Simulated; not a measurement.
Consider the ligand exchange at the Si–C bond: `[SiH3][CH2][AlH][Cl]` + `O[BH][AlH2]` → `[AlH2][BH]O[SiH3]` + `[CH3][AlH][Cl]`.

Program: an electronic-structure code. Geometries: PBE0-D4/def2-TZVP. ΔE: electronic, gas phase. CCSD(T)/CBS adds triple-zeta CCSD(T) − MP2 to the extrapolated MP2 energy (def2 sets, frozen cores). Functionals use def2-TZVPP. B3LYP here is the variant with VWN-RPA as its local correlation; programs differ in this. HSE06 is defined as in plane-wave codes. Each species was taken in one conformer, which may not be the lowest.

```json
{"level": "LDA (SPW92)", "ΔE (kJ/mol)": "-58.3", "difference from CCSD(T)/CBS": "12.6"}
{"level": "PBE-D4", "ΔE (kJ/mol)": "-58.3", "difference from CCSD(T)/CBS": "12.6"}
{"level": "revPBE-D4", "ΔE (kJ/mol)": "-57.9", "difference from CCSD(T)/CBS": "13.0"}
{"level": "BLYP-D4", "ΔE (kJ/mol)": "-72.7", "difference from CCSD(T)/CBS": "-1.8"}
{"level": "r2SCAN-D4", "ΔE (kJ/mol)": "-68.3", "difference from CCSD(T)/CBS": "2.6"}
{"level": "B97M-V", "ΔE (kJ/mol)": "-71.9", "difference from CCSD(T)/CBS": "-1.0"}
{"level": "B3LYP-D4", "ΔE (kJ/mol)": "-74.6", "difference from CCSD(T)/CBS": "-3.7"}
{"level": "r2SCANh-D4", "ΔE (kJ/mol)": "-68.7", "difference from CCSD(T)/CBS": "2.2"}
{"level": "r2SCAN0-D4", "ΔE (kJ/mol)": "-69.3", "difference from CCSD(T)/CBS": "1.6"}
{"level": "HSE06-D4", "ΔE (kJ/mol)": "-61.3", "difference from CCSD(T)/CBS": "9.6"}
{"level": "BHLYP-D4", "ΔE (kJ/mol)": "-79.4", "difference from CCSD(T)/CBS": "-8.5"}
{"level": "CAM-B3LYP-D4", "ΔE (kJ/mol)": "-77.4", "difference from CCSD(T)/CBS": "-6.5"}
{"level": "ωB97X-V", "ΔE (kJ/mol)": "-70.3", "difference from CCSD(T)/CBS": "0.6"}
{"level": "B2PLYP", "ΔE (kJ/mol)": "-76.5", "difference from CCSD(T)/CBS": "-5.6"}
{"level": "PBE-QIDH", "ΔE (kJ/mol)": "-67.4", "difference from CCSD(T)/CBS": "3.5"}
{"level": "PBE", "ΔE (kJ/mol)": "-60.2", "difference from CCSD(T)/CBS": "10.7"}
{"level": "BLYP", "ΔE (kJ/mol)": "-76.3", "difference from CCSD(T)/CBS": "-5.4"}
{"level": "r2SCAN", "ΔE (kJ/mol)": "-68.8", "difference from CCSD(T)/CBS": "2.1"}
{"level": "PBE0", "ΔE (kJ/mol)": "-63.3", "difference from CCSD(T)/CBS": "7.6"}
{"level": "B3LYP", "ΔE (kJ/mol)": "-77.6", "difference from CCSD(T)/CBS": "-6.7"}
{"level": "r2SCAN0", "ΔE (kJ/mol)": "-70.0", "difference from CCSD(T)/CBS": "0.9"}
{"level": "BHLYP", "ΔE (kJ/mol)": "-82.8", "difference from CCSD(T)/CBS": "-11.9"}
{"level": "CAM-B3LYP", "ΔE (kJ/mol)": "-79.3", "difference from CCSD(T)/CBS": "-8.4"}
{"level": "LC-ωPBE", "ΔE (kJ/mol)": "-65.6", "difference from CCSD(T)/CBS": "5.3"}
{"level": "RPA@PBE/def2-TZVPP", "ΔE (kJ/mol)": "-69.9", "difference from CCSD(T)/CBS": "1.0"}
{"level": "HF/def2-SVP", "ΔE (kJ/mol)": "-78.1", "difference from CCSD(T)/CBS": "-7.2"}
{"level": "MP2/def2-SVP", "ΔE (kJ/mol)": "-61.3", "difference from CCSD(T)/CBS": "9.6"}
{"level": "CCSD/def2-SVP", "ΔE (kJ/mol)": "-62.6", "difference from CCSD(T)/CBS": "8.3"}
{"level": "CCSD(T)/def2-SVP", "ΔE (kJ/mol)": "-60.5", "difference from CCSD(T)/CBS": "10.4"}
{"level": "HF/def2-TZVPP", "ΔE (kJ/mol)": "-91.5", "difference from CCSD(T)/CBS": "-20.6"}
{"level": "MP2/def2-TZVPP", "ΔE (kJ/mol)": "-70.8", "difference from CCSD(T)/CBS": "0.1"}
{"level": "SCS-MP2/def2-TZVPP", "ΔE (kJ/mol)": "-75.5", "difference from CCSD(T)/CBS": "-4.6"}
{"level": "CCSD/def2-TZVPP", "ΔE (kJ/mol)": "-73.0", "difference from CCSD(T)/CBS": "-2.1"}
{"level": "CCSD(T)/def2-TZVPP", "ΔE (kJ/mol)": "-70.1", "difference from CCSD(T)/CBS": "0.8"}
{"level": "HF/def2-QZVPP", "ΔE (kJ/mol)": "-93.2", "difference from CCSD(T)/CBS": "-22.3"}
{"level": "MP2/def2-QZVPP", "ΔE (kJ/mol)": "-71.8", "difference from CCSD(T)/CBS": "-0.9"}
{"level": "SCS-MP2/def2-QZVPP", "ΔE (kJ/mol)": "-76.4", "difference from CCSD(T)/CBS": "-5.5"}
{"level": "HF/CBS(def2)", "ΔE (kJ/mol)": "-93.4", "difference from CCSD(T)/CBS": "-22.5"}
{"level": "MP2/CBS(def2)", "ΔE (kJ/mol)": "-71.6", "difference from CCSD(T)/CBS": "-0.7"}
{"level": "CCSD/CBS(def2)", "ΔE (kJ/mol)": "-73.8", "difference from CCSD(T)/CBS": "-2.9"}
{"level": "CCSD(T)/CBS", "ΔE (kJ/mol)": "-70.9", "difference from CCSD(T)/CBS": "0"}
```

Largest T1 diagnostic among the species: 0.014.

At CCSD(T), def2-SVP lies +10.4 kJ/mol from the extrapolated value and def2-TZVPP +0.8 kJ/mol. The D4 term adds +3.1 kJ/mol with B3LYP and +1.7 kJ/mol with PBE0; it sums over pairs of atoms, weighted by their polarisabilities, and B3LYP, whose exchange is more repulsive, gets the larger term. Leaving LDA and LC-ωPBE aside and taking each functional with its dispersion term where it has one, the values spread over 21.5 kJ/mol, from BHLYP-D4 to revPBE-D4.

CCSD(T)/CBS has its own doubt, a few kJ/mol and more with outer-core shells, so smaller differences from it don't rank the levels.

Wall-clock times of runs on species here (7 to 10 atoms): CCSD(T)/def2-SVP single point (4 runs), 0.5 to 6 s each; PBE-D4/def2-TZVPP single point (4 runs), 0.7 to 7 s each; CAM-B3LYP-D4/def2-TZVPP single point (4 runs), 0.85 to 10 s each; B3LYP-D4/def2-TZVPP single point (4 runs), 0.9 to 12 s each; MP2/def2-QZVPP single point (4 runs), 3.4 to 47 s each; PBE0-D4/def2-TZVP vibrational analysis (4 runs), 17 s to 5.2 min each. They ran on 2 threads of various AMD EPYC and Intel Xeon processors (where recorded). Some hosts were shared, and the program was a development build.
